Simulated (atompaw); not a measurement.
**Pa: PAW (atompaw) pseudisation with PBE, scalar-relativistic reference atom.**

protactinium, PAW, made with atompaw 4.2.0.5 (PBE, scalar-relativistic). Core [Xe] 4f14 5d10, reference 5f2 6s2 6p6 6d1 7s2 7p0. Waves: 6s (bound): rc 1.80 bohr; 7s (bound): rc 3.00 bohr; 6p (bound): rc 2.50 bohr; 7p (bound, empty): rc 3.00 bohr; 6d (bound): rc 3.00 bohr; 6d channel at 0.3 Ry: rc 3.00 bohr; 5f (bound): rc 2.20 bohr; 5f channel at 0.25 Ry: rc 2.20 bohr. Local part: troulliermartins scheme with l = 4 at 0 Ry, radius 2.40 bohr. Core correction: smooth core density matched at 2.40 bohr. Augmentation charge: sinc compensation charge, radius 2.25 bohr; PAW radius 3.00 bohr; waves and projectors: custom rrkj vanderbiltortho.

All-electron outer shells of the reference configuration (PBE, scalar-relativistic, ld1.x):

| shell | level (eV) | outermost node (bohr) | outermost maximum (bohr) |
| --- | --- | --- | --- |
| 5p | -196.92 | 0.41 | 0.71 |
| 5d | -93.11 | 0.43 | 0.82 |
| 6s | -45.67 | 0.80 | 1.39 |
| 6p | -22.40 | 0.91 | 1.65 |
| 7s | -4.16 | 1.79 | 3.54 |
| 6d | -2.37 | 1.10 | 2.46 |
| 5f | -2.35 | 0.45 | 1.11 |
| 7p | -1.16 | 2.27 | 5.02 |

Task: Does the generator finish with these settings?

Result: No. atompaw 4.2.0.5 stopped with "atompaw: The overlap operator has at least one negative eigenvalue!": the overlap operator built from these waves and projectors is not positive definite.

The atompaw run behind this lasted 9.6 s of wall time on one thread (processor not recorded).
